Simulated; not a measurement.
Polarisabilities and homonuclear dispersion coefficients (atomic units). Calculated with a radial shooting solver on a logarithmic mesh with Libxc functionals: non-relativistic Kohn-Sham, LDA (Slater exchange, Perdew-Wang correlation), spin-polarised, spherical densities, point nucleus; open shells are filled with parallel spins first (spin-orbit coupling, left out, can overturn this in heavy ions). Response by self-consistent Sternheimer equations with the Hartree and adiabatic LDA kernel. For heavy and open-shell atoms this level of theory can miss by tens of per cent. "Uncoupled" leaves out the induced potential. Quadrupole and octupole values are given only where no p, d or f shell is open.

species      configuration  alpha1 (bohr^3)  alpha1, uncoupled     C6  recommended alpha1
Mo+               [Kr] 4d5            20.87              29.77  135.4                   -
V3+               [Ar] 3d2            2.280              3.073  5.864                   -
Se       [Ar] 3d10 4s2 4p4            27.53              41.14  230.3          28.9 +/- 1
Mo2+              [Kr] 4d4            9.931              13.92  52.99                   -
Db3+         [Rn] 5f14 6d2            8.767              14.01  59.00                   -
Re       [Xe] 4f14 5d5 6s2            84.76              169.4   1020            62 +/- 3
Sc2+              [Ar] 3d1            4.944              6.486  14.68                   -

Recommended values: Schwerdtfeger and Nagle, table of static dipole polarisabilities (2023 update), measured or computed.

Beside tabulated values, note that relativity, absent from the non-relativistic runs, is large for the heavy elements.

Run times: 7 timed runs behind this took 1 to 4 s of wall time each (median 1.7 s), on one thread (processor not recorded).
